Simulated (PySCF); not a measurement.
C$_{6}$H$_{6}$, triplet, geometry from GFN2-xTB (a higher spin typed on purpose: for a closed-shell molecule this is an excited state).

The PySCF input:
```python
from pyscf import gto, scf, dft

mol = gto.M(
    atom='''
C    -0.845064    1.128461    0.221760
C    -1.394435   -0.068655   -0.098301
C    -0.570978   -1.207004   -0.305740
C     0.829934   -1.123519   -0.087972
C     1.406820    0.060549    0.232216
C     0.602789    1.271940    0.086850
H    -1.448886    1.980967    0.492367
H    -2.468193   -0.198361   -0.087940
H    -1.030583   -2.177164   -0.408133
H     1.408860   -2.036978   -0.069937
H     2.446947    0.133443    0.510457
H     0.917452    1.927467   -0.729696
''',
    basis='sto-3g',
    charge=0,
    spin=2,
    verbose=4,
)

mf = dft.UKS(mol)
mf.xc = 'wb97x_v'
mf = mf.density_fit(auxbasis='def2-universal-jkfit')
mf.kernel()
```

Task: What does this run give for the nuclear repulsion energy, total energy, dipole moment, HOMO energy?

Result: 
The nuclear repulsion energy is 202.3144 Eh and the total energy comes out as -229.2170 Eh. The dipole moment is 0.19 D and the HOMO energy comes out as -4.16 eV.

These values belong to the state on which the SCF converged, which isn't shown to be the lowest.
